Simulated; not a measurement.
## Nudged elastic band run: C4H9BO

The input (input.yaml):

```yaml
crystal:
  periodic: [false, false, false]
  atoms:
    - { symbol: B, position_ang: [-0.527201, -0.778436, 1.302609] }
    - { symbol: C, position_ang: [-0.521385, -1.034285, -0.403374] }
    - { symbol: C, position_ang: [0.633283, -0.163129, -0.091379] }
    - { symbol: C, position_ang: [1.177571, -0.589233, 1.220664] }
    - { symbol: O, position_ang: [0.776432, 1.187004, -0.397084] }
    - { symbol: C, position_ang: [-0.213504, 1.667862, -1.41314] }
    - { symbol: H, position_ang: [-0.765882, -1.809204, 1.823378] }
    - { symbol: H, position_ang: [-1.114934, 0.177412, 1.648896] }
    - { symbol: H, position_ang: [-1.28446, -0.649504, -1.097475] }
    - { symbol: H, position_ang: [-0.259968, -2.087699, -0.599091] }
    - { symbol: H, position_ang: [1.667525, -1.577404, 1.232671] }
    - { symbol: H, position_ang: [1.740125, 0.18328, 1.771665] }
    - { symbol: H, position_ang: [0.110493, 2.700554, -1.663907] }
    - { symbol: H, position_ang: [-0.201149, 1.032177, -2.326935] }
    - { symbol: H, position_ang: [-1.238747, 1.689905, -0.978] }
basis:
  gaussian: { orbitals: STO-3G }
hamiltonian:
  xc: pbe
  dispersion: d4
neb:
  order_check: false
  images: 5
  f_tol: 0.05
  max_iterations: 60
  final_atoms:
    - { symbol: B, position_ang: [-0.54094758, -0.88641934, 1.22435604] }
    - { symbol: C, position_ang: [-0.39905335, -1.05315686, -0.48561937] }
    - { symbol: C, position_ang: [0.65063881, -0.10303161, -0.05433715] }
    - { symbol: C, position_ang: [1.14257233, -0.54863138, 1.27161966] }
    - { symbol: O, position_ang: [0.69313691, 1.26816191, -0.28771168] }
    - { symbol: C, position_ang: [-0.26859348, 1.71508537, -1.34551078] }
    - { symbol: H, position_ang: [-0.72121795, -1.9588989, 1.68044865] }
    - { symbol: H, position_ang: [-1.23255396, -0.00311503, 1.57184791] }
    - { symbol: H, position_ang: [-1.14607405, -0.70071274, -1.21342791] }
    - { symbol: H, position_ang: [-0.03186159, -2.06839783, -0.71086942] }
    - { symbol: H, position_ang: [1.71504231, -1.49146927, 1.27271133] }
    - { symbol: H, position_ang: [1.59755076, 0.23826611, 1.89669352] }
    - { symbol: H, position_ang: [-0.13545804, 1.13666763, -2.28737446] }
    - { symbol: H, position_ang: [-1.31792694, 1.61939655, -0.98414023] }
    - { symbol: H, position_ang: [-0.02705516, 2.78555538, -1.5191881] }
  initial_path:
    images:
      - { positions_ang: [[-0.527201, -0.778436, 1.302609], [-0.521385, -1.034285, -0.403374], [0.633283, -0.163129, -0.091379], [1.177571, -0.589233, 1.220664], [0.776432, 1.187004, -0.397084], [-0.213504, 1.667862, -1.41314], [-0.765882, -1.809204, 1.823378], [-1.114934, 0.177412, 1.648896], [-1.28446, -0.649504, -1.097475], [-0.259968, -2.087699, -0.599091], [1.667525, -1.577404, 1.232671], [1.740125, 0.18328, 1.771665], [0.110493, 2.700554, -1.663907], [-0.201149, 1.032177, -2.326935], [-1.238747, 1.689905, -0.978]] }
      - { positions_ang: [[-0.82983706, -0.84333763, 1.17248329], [-0.45688643, -1.05322886, -0.32806141], [0.68031073, -0.15370987, -0.02320266], [1.42313583, -0.56845909, 1.1015987], [0.78395724, 1.18823006, -0.37508364], [-0.22163468, 1.70682648, -1.31226721], [-0.92453956, -1.58479414, 1.89792311], [-1.58666779, -0.07461509, 1.28434815], [-1.10057894, -0.72642294, -1.11365733], [-0.16262863, -2.10524235, -0.44599361], [1.73930341, -1.57033808, 1.24379758], [2.04912176, 0.17145902, 1.55201188], [0.12099686, 2.5385374, -1.79637762], [-0.46786214, 1.0313745, -1.99980268], [-1.0679916, 1.9930206, -0.82821854]] }
      - { positions_ang: [[-1.13247312, -0.90823926, 1.04235757], [-0.39238786, -1.07217273, -0.25274882], [0.72733845, -0.14429074, 0.04497368], [1.66870066, -0.54768519, 0.9825334], [0.79148249, 1.18945612, -0.35308328], [-0.22976535, 1.74579095, -1.21139442], [-1.08319712, -1.36038428, 1.97246821], [-2.05840159, -0.32664218, 0.9198003], [-0.91669787, -0.80334187, -1.12983966], [-0.06528925, -2.1227857, -0.29289622], [1.81108182, -1.56327215, 1.25492416], [2.35811851, 0.15963804, 1.33235876], [0.13150071, 2.3765208, -1.92884824], [-0.73457527, 1.030572, -1.67267036], [-0.8972362, 2.2961362, -0.67843709]] }
      - { positions_ang: [[-1.43510918, -0.97314089, 0.91223186], [-0.3278893, -1.09111659, -0.17743622], [0.77436618, -0.1348716, 0.11315003], [1.9142655, -0.52691128, 0.8634681], [0.79900773, 1.19068218, -0.33108292], [-0.23789603, 1.78475543, -1.11052163], [-1.24185469, -1.13597443, 2.04701332], [-2.53013538, -0.57866927, 0.55525245], [-0.73281681, -0.88026081, -1.146022], [0.03205012, -2.14032905, -0.13979883], [1.88286023, -1.55620623, 1.26605074], [2.66711527, 0.14781705, 1.11270564], [0.14200457, 2.2145042, -2.06131886], [-1.00128841, 1.0297695, -1.34553804], [-0.7264808, 2.5992518, -0.52865563]] }
      - { positions_ang: [[-1.13705531, -0.9442337, 1.01627325], [-0.35161065, -1.07846335, -0.28016394], [0.73312372, -0.12425827, 0.05732097], [1.65703444, -0.53415131, 0.99951862], [0.76371746, 1.21650876, -0.31662584], [-0.24812851, 1.76153207, -1.18885135], [-1.06830911, -1.41028258, 1.92482509], [-2.09760824, -0.38681786, 0.8941176], [-0.87056922, -0.82041145, -1.16849064], [0.01074622, -2.11635197, -0.33015569], [1.82692092, -1.53462724, 1.26827094], [2.31059376, 0.17796674, 1.37403493], [0.04951703, 1.85522534, -2.13667072], [-1.10683459, 1.22631185, -1.2250721], [-0.49333892, 2.66135299, -0.85883312]] }
      - { positions_ang: [[-0.83900145, -0.91532652, 1.12031464], [-0.375332, -1.06581011, -0.38289166], [0.69188126, -0.11364494, 0.00149191], [1.39980338, -0.54139135, 1.13556914], [0.72842718, 1.24233533, -0.30216876], [-0.258361, 1.73830872, -1.26718106], [-0.89476353, -1.68459074, 1.80263687], [-1.6650811, -0.19496644, 1.23298276], [-1.00832163, -0.7605621, -1.19095927], [-0.01055769, -2.0923749, -0.52051256], [1.77098162, -1.51304825, 1.27049113], [1.95407226, 0.20811643, 1.63536423], [-0.0429705, 1.49594649, -2.21202259], [-1.21238077, 1.4228542, -1.10460617], [-0.26019704, 2.72345418, -1.18901061]] }
      - { positions_ang: [[-0.54094758, -0.88641934, 1.22435604], [-0.39905335, -1.05315686, -0.48561937], [0.65063881, -0.10303161, -0.05433715], [1.14257233, -0.54863138, 1.27161966], [0.69313691, 1.26816191, -0.28771168], [-0.26859348, 1.71508537, -1.34551078], [-0.72121795, -1.9588989, 1.68044865], [-1.23255396, -0.00311503, 1.57184791], [-1.14607405, -0.70071274, -1.21342791], [-0.03186159, -2.06839783, -0.71086942], [1.71504231, -1.49146927, 1.27271133], [1.59755076, 0.23826611, 1.89669352], [-0.13545804, 1.13666763, -2.28737446], [-1.31792694, 1.61939655, -0.98414023], [-0.02705516, 2.78555538, -1.5191881]] }
```

Run as:

```bash
$ dft run input.yaml --threads 1 --pin off --max-ram 2048MiB --backend cpu --events-out ev --progress --plain --runs-dir out
```

Output, in part (warnings, iteration lines):

```
NEB end point (image 0): max|allowed force component| = 6.423e-3 eV/Å (the criterion of neb.relax_end_points is 1.000e-2)
NEB end point (image 6): max|allowed force component| = 1.197e-2 eV/Å (the criterion of neb.relax_end_points is 1.000e-2)
NEB iter   1: max|band force component| = 6.357e0 eV/Å  barrier→ = 3.1479 eV  barrier← = 3.1479 eV  Δτ_max = 0.1988 Å  (173 SCF iters)
NEB iter   2: max|band force component| = 1.569e0 eV/Å  barrier→ = 1.1087 eV  barrier← = 1.1086 eV  Δτ_max = 0.1964 Å  (136 SCF iters)
NEB iter   3: max|band force component| = 1.128e0 eV/Å  barrier→ = 1.0803 eV  barrier← = 1.0803 eV  Δτ_max = 0.1121 Å  (139 SCF iters)
NEB iter   4: max|band force component| = 2.736e-1 eV/Å  barrier→ = 0.9940 eV  barrier← = 0.9940 eV  CI = image 3  Δτ_max = 0.0997 Å  (143 SCF iters)
NEB iter   5: max|band force component| = 4.549e-1 eV/Å  barrier→ = 0.9844 eV  barrier← = 0.9843 eV  CI = image 3  Δτ_max = 0.0504 Å  (138 SCF iters)
NEB iter   6: max|band force component| = 3.612e-1 eV/Å  barrier→ = 0.9777 eV  barrier← = 0.9776 eV  CI = image 3  Δτ_max = 0.0503 Å  (140 SCF iters)
NEB iter   7: max|band force component| = 2.842e-1 eV/Å  barrier→ = 0.9729 eV  barrier← = 0.9729 eV  CI = image 3  Δτ_max = 0.0501 Å  (140 SCF iters)
NEB iter   8: max|band force component| = 9.326e-1 eV/Å  barrier→ = 0.9693 eV  barrier← = 0.9693 eV  CI = image 3  Δτ_max = 0.0252 Å  (140 SCF iters)
NEB iter   9: max|band force component| = 2.160e-1 eV/Å  barrier→ = 0.9672 eV  barrier← = 0.9671 eV  CI = image 3  Δτ_max = 0.0502 Å  (146 SCF iters)
NEB iter  10: max|band force component| = 1.745e-1 eV/Å  barrier→ = 0.9630 eV  barrier← = 0.9629 eV  CI = image 3  Δτ_max = 0.0501 Å  (143 SCF iters)
NEB iter  11: max|band force component| = 9.779e-2 eV/Å  barrier→ = 0.9581 eV  barrier← = 0.9581 eV  CI = image 3  Δτ_max = 0.0501 Å  (144 SCF iters)
NEB iter  12: max|band force component| = 1.084e-1 eV/Å  barrier→ = 0.9526 eV  barrier← = 0.9526 eV  CI = image 3  Δτ_max = 0.0251 Å  (142 SCF iters)
NEB iter  13: max|band force component| = 6.116e-2 eV/Å  barrier→ = 0.9492 eV  barrier← = 0.9492 eV  CI = image 3  Δτ_max = 0.0251 Å  (145 SCF iters)
NEB iter  14: max|band force component| = 5.958e-2 eV/Å  barrier→ = 0.9454 eV  barrier← = 0.9454 eV  CI = image 3  Δτ_max = 0.0251 Å  (144 SCF iters)
NEB iter  15: max|band force component| = 5.351e-2 eV/Å  barrier→ = 0.9414 eV  barrier← = 0.9414 eV  CI = image 3  Δτ_max = 0.0251 Å  (145 SCF iters)
NEB iter  16: max|band force component| = 1.412e-1 eV/Å  barrier→ = 0.9372 eV  barrier← = 0.9372 eV  CI = image 3  Δτ_max = 0.0126 Å  (144 SCF iters)
NEB iter  17: max|band force component| = 1.353e-1 eV/Å  barrier→ = 0.9351 eV  barrier← = 0.9351 eV  CI = image 3  Δτ_max = 0.0063 Å  (145 SCF iters)
NEB iter  18: max|band force component| = 6.439e-2 eV/Å  barrier→ = 0.9341 eV  barrier← = 0.9341 eV  CI = image 3  Δτ_max = 0.0125 Å  (108 SCF iters)
NEB iter  19: max|band force component| = 6.806e-2 eV/Å  barrier→ = 0.9322 eV  barrier← = 0.9322 eV  CI = image 3  Δτ_max = 0.0251 Å  (127 SCF iters)
NEB iter  20: max|band force component| = 7.411e-2 eV/Å  barrier→ = 0.9285 eV  barrier← = 0.9284 eV  CI = image 3  Δτ_max = 0.0504 Å  (144 SCF iters)
NEB iter  21: max|band force component| = 8.529e-2 eV/Å  barrier→ = 0.9207 eV  barrier← = 0.9206 eV  CI = image 3  Δτ_max = 0.1011 Å  (141 SCF iters)
NEB iter  22: max|band force component| = 1.418e-1 eV/Å  barrier→ = 0.9031 eV  barrier← = 0.9031 eV  CI = image 3  Δτ_max = 0.0503 Å  (138 SCF iters)
NEB iter  23: max|band force component| = 1.736e-1 eV/Å  barrier→ = 0.8935 eV  barrier← = 0.8935 eV  CI = image 3  Δτ_max = 0.0251 Å  (144 SCF iters)
NEB iter  24: max|band force component| = 1.514e-1 eV/Å  barrier→ = 0.8883 eV  barrier← = 0.8883 eV  CI = image 3  Δτ_max = 0.0502 Å  (139 SCF iters)
NEB iter  25: max|band force component| = 1.838e-1 eV/Å  barrier→ = 0.8780 eV  barrier← = 0.8780 eV  CI = image 3  Δτ_max = 0.0251 Å  (143 SCF iters)
NEB iter  26: max|band force component| = 2.203e-1 eV/Å  barrier→ = 0.8733 eV  barrier← = 0.8732 eV  CI = image 3  Δτ_max = 0.0125 Å  (145 SCF iters)
NEB iter  27: max|band force component| = 2.242e-1 eV/Å  barrier→ = 0.8710 eV  barrier← = 0.8709 eV  CI = image 3  Δτ_max = 0.0251 Å  (117 SCF iters)
NEB iter  28: max|band force component| = 2.473e-1 eV/Å  barrier→ = 0.8658 eV  barrier← = 0.8658 eV  CI = image 3  Δτ_max = 0.0504 Å  (133 SCF iters)
NEB iter  29: max|band force component| = 3.301e-1 eV/Å  barrier→ = 0.8544 eV  barrier← = 0.8544 eV  CI = image 3  Δτ_max = 0.1006 Å  (142 SCF iters)
NEB iter  30: max|band force component| = 3.773e-1 eV/Å  barrier→ = 0.8277 eV  barrier← = 0.8276 eV  CI = image 3  Δτ_max = 0.1008 Å  (134 SCF iters)
NEB iter  31: max|band force component| = 4.274e-1 eV/Å  barrier→ = 0.8276 eV  barrier← = 0.8276 eV  CI = image 3  Δτ_max = 0.1006 Å  (137 SCF iters)
NEB iter  32: max|band force component| = 4.341e-1 eV/Å  barrier→ = 0.8311 eV  barrier← = 0.8310 eV  CI = image 3  Δτ_max = 0.1991 Å  (134 SCF iters)
NEB iter  33: max|band force component| = 4.646e-1 eV/Å  barrier→ = 0.8480 eV  barrier← = 0.8479 eV  CI = image 3  Δτ_max = 0.1993 Å  (135 SCF iters)
NEB iter  34: max|band force component| = 8.528e-1 eV/Å  barrier→ = 0.8543 eV  barrier← = 0.8543 eV  CI = image 3  Δτ_max = 0.1000 Å  (135 SCF iters)
NEB iter  35: max|band force component| = 6.672e-1 eV/Å  barrier→ = 0.8680 eV  barrier← = 0.8679 eV  CI = image 3  Δτ_max = 0.1001 Å  (139 SCF iters)
NEB iter  36: max|band force component| = 5.796e-1 eV/Å  barrier→ = 0.8916 eV  barrier← = 0.8915 eV  CI = image 3  Δτ_max = 0.1976 Å  (137 SCF iters)
NEB iter  37: max|band force component| = 4.561e-1 eV/Å  barrier→ = 0.8371 eV  barrier← = 0.8370 eV  CI = image 3  Δτ_max = 0.1992 Å  (137 SCF iters)
NEB iter  38: max|band force component| = 4.791e-1 eV/Å  barrier→ = 0.8394 eV  barrier← = 0.8394 eV  CI = image 3  Δτ_max = 0.1001 Å  (134 SCF iters)
NEB iter  39: max|band force component| = 4.018e-1 eV/Å  barrier→ = 0.8553 eV  barrier← = 0.8552 eV  CI = image 3  Δτ_max = 0.1002 Å  (137 SCF iters)
NEB iter  40: max|band force component| = 3.352e-1 eV/Å  barrier→ = 0.8753 eV  barrier← = 0.8752 eV  CI = image 3  Δτ_max = 0.0995 Å  (135 SCF iters)
NEB iter  41: max|band force component| = 3.276e-1 eV/Å  barrier→ = 0.8906 eV  barrier← = 0.8906 eV  CI = image 3  Δτ_max = 0.0993 Å  (136 SCF iters)
NEB iter  42: max|band force component| = 3.132e-1 eV/Å  barrier→ = 0.9058 eV  barrier← = 0.9057 eV  CI = image 3  Δτ_max = 0.0991 Å  (138 SCF iters)
NEB iter  43: max|band force component| = 6.417e-1 eV/Å  barrier→ = 0.9576 eV  barrier← = 0.9576 eV  CI = image 3  Δτ_max = 0.0997 Å  (139 SCF iters)
NEB iter  44: max|band force component| = 1.060e0 eV/Å  barrier→ = 1.0395 eV  barrier← = 1.0395 eV  CI = image 3  Δτ_max = 0.2000 Å  (141 SCF iters)
NEB iter  45: max|band force component| = 1.081e0 eV/Å  barrier→ = 1.0899 eV  barrier← = 1.0899 eV  CI = image 3  Δτ_max = 0.2000 Å  (142 SCF iters)
NEB iter  46: max|band force component| = 2.693e0 eV/Å  barrier→ = 1.1257 eV  barrier← = 1.1257 eV  CI = image 3  Δτ_max = 0.1007 Å  (143 SCF iters)
NEB iter  47: max|band force component| = 1.388e0 eV/Å  barrier→ = 1.0671 eV  barrier← = 1.0671 eV  CI = image 3  Δτ_max = 0.2000 Å  (138 SCF iters)
NEB iter  48: max|band force component| = 1.334e0 eV/Å  barrier→ = 0.9842 eV  barrier← = 0.9841 eV  CI = image 3  Δτ_max = 0.2000 Å  (133 SCF iters)
NEB iter  49: max|band force component| = 1.981e0 eV/Å  barrier→ = 1.0142 eV  barrier← = 1.0142 eV  CI = image 3  Δτ_max = 0.2000 Å  (141 SCF iters)
NEB iter  50: max|band force component| = 1.862e0 eV/Å  barrier→ = 0.9127 eV  barrier← = 0.9127 eV  CI = image 3  Δτ_max = 0.2000 Å  (137 SCF iters)
NEB iter  51: max|band force component| = 9.730e-1 eV/Å  barrier→ = 0.7424 eV  barrier← = 0.7423 eV  CI = image 3  Δτ_max = 0.2000 Å  (136 SCF iters)
NEB iter  52: max|band force component| = 7.230e-1 eV/Å  barrier→ = 0.5781 eV  barrier← = 0.5780 eV  CI = image 3  Δτ_max = 0.1001 Å  (130 SCF iters)
NEB iter  53: max|band force component| = 7.448e-1 eV/Å  barrier→ = 0.5253 eV  barrier← = 0.5253 eV  CI = image 3  Δτ_max = 0.2000 Å  (129 SCF iters)
NEB iter  54: max|band force component| = 9.595e-1 eV/Å  barrier→ = 0.3373 eV  barrier← = 0.3372 eV  CI = image 3  Δτ_max = 0.1992 Å  (143 SCF iters)
NEB iter  55: max|band force component| = 8.537e-1 eV/Å  barrier→ = 0.2040 eV  barrier← = 0.2040 eV  CI = image 3  Δτ_max = 0.1976 Å  (135 SCF iters)
NEB iter  56: max|band force component| = 3.005e-1 eV/Å  barrier→ = 0.1824 eV  barrier← = 0.1824 eV  CI = image 3  Δτ_max = 0.1982 Å  (135 SCF iters)
NEB iter  57: max|band force component| = 2.905e-1 eV/Å  barrier→ = 0.1554 eV  barrier← = 0.1553 eV  CI = image 3  Δτ_max = 0.1965 Å  (127 SCF iters)
NEB iter  58: max|band force component| = 3.070e-1 eV/Å  barrier→ = 0.1548 eV  barrier← = 0.1548 eV  CI = image 3  Δτ_max = 0.2000 Å  (134 SCF iters)
NEB iter  59: max|band force component| = 2.452e-1 eV/Å  barrier→ = 0.1478 eV  barrier← = 0.1478 eV  CI = image 3  Δτ_max = 0.2000 Å  (135 SCF iters)
NEB iter  60: max|band force component| = 2.569e-1 eV/Å  barrier→ = 0.1275 eV  barrier← = 0.1274 eV  CI = image 3  Δτ_max = 0.1997 Å  (136 SCF iters)
Error: NEB band did not converge after 60 iterations: max|band force component| = 2.57e-1 eV/Å (threshold 5.0e-2); raise `neb.max_iterations` in a new run, which can start from the last band evaluated (`neb.initial_path`, with `crystal.atoms` and `neb.final_atoms` set to its first and last images), …
```

It did not converge within its limit. The band didn't meet its force threshold, so its energies are provisional: the largest band force was still 0.26 eV/Å, and over the last iterations the top moved between 0.13 and 0.15 eV. Neighbouring images lie up to 1.7 Å apart, so the band is torn or far too coarse. Limits of this set-up: minimal basis.

Final band (atoms are numbered from 1 in the order of the input):

```tsv
image	path coordinate (Å)	energy (kcal/mol)	dihedral C3–O5–C6–H14 (°)
0	0.00	0.0	-53
1	0.51	0.5	-70
2	1.03	1.6	-88
3	1.54	2.9	-108
4	3.21	0.1	-47
5	4.88	2.2	14
6	6.55	0.0	69
```

The run took 15 min on 1 thread of Arm Neoverse V1, with other jobs on the host, peak memory 0.1 GiB.
